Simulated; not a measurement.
Two isomers of CH9NSi3: A = `[SiH3]C1[SiH2]N[SiH2]1`, B = `N[SiH]1C[SiH2][SiH2]1`.

Calculated with an electronic-structure code (gas phase, PBE0-D4/def2-TZVP geometries, no zero-point term in ΔE). CBS: MP2 limit from def2 TZ/QZ plus the TZ coupled-cluster correction, frozen cores. DFT in def2-TZVPP. One conformer a species, not always the lowest.

Problem. Which is lower in electronic energy at CCSD(T)/CBS, and by how much? (An estimate is asked.)

Solution. Computed: A, by 77.1 kJ/mol.

Problem. Give E(B) − E(A) in kJ/mol with PBE0-D4, PBE-D4, CCSD/def2-TZVPP, CCSD(T)/def2-TZVPP, HF/def2-TZVPP, B2PLYP, MP2/def2-TZVPP. (Estimate.)

Solution. The program gave: PBE0-D4 53.4, PBE-D4 41.2, CCSD/def2-TZVPP 80.4, CCSD(T)/def2-TZVPP 76.2, HF/def2-TZVPP 103.1, B2PLYP 76.9, MP2/def2-TZVPP 89.1. None reverses the order clearly.

Largest T1 diagnostic: 0.013.

The D4 term adds +3.9 kJ/mol with B3LYP and +1.9 kJ/mol with PBE0; it sums over pairs of atoms, weighted by their polarisabilities, and B3LYP, whose exchange is more repulsive, gets the larger term. From PBE to PBE0 (25 % exact exchange), in def2-TZVPP and without D4, E(B) − E(A) moves by +12.7 kJ/mol.

B3LYP here is the variant with VWN-RPA as its local correlation; programs differ in this.

Wall times of runs on species here (14 atoms): PBE-D4/def2-TZVPP single point (2 runs), 2.3 to 4.4 s each; CCSD(T)/def2-TZVPP single point (2 runs), 3.1 to 16 min each. They ran on 4 threads of Arm Neoverse V1 or Intel Xeon 6975P-C. The hosts were shared, so the times are rough. The program was a development build.
